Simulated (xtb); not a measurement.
xtb was given this input:
```
$ xtb coord --gfn 0 --uhf 1 --json

# file coord
$coord
     -3.7970757784      -0.9602481731       0.3628458408  o
     -1.6358879826      -1.1283940950      -0.9705017514  c
      0.7028974271       0.1295762338      -0.1303895908  c
      0.4870724111       0.9804341519       2.2586360020  f
      2.7403243944      -1.3938486859      -0.2054481708  f
      1.3562719165       2.1678254210      -1.5495850409  f
     -3.5251370270      -0.1013232031       1.9582385799  h
     -1.7533320802      -2.0134818697      -2.7880824601  h
$end
```

**Question.** Predict the partial charges in atom order from GFN0-xTB in xtb.

**Answer.** O1 -0.41, C2 -0.10, C3 0.73, F4 -0.26, F5 -0.25, F6 -0.25, H7 0.34, H8 0.19

**Question.** Estimate the total energy that GFN0-xTB returns for this input.

**Answer.** -20.1311 Eh
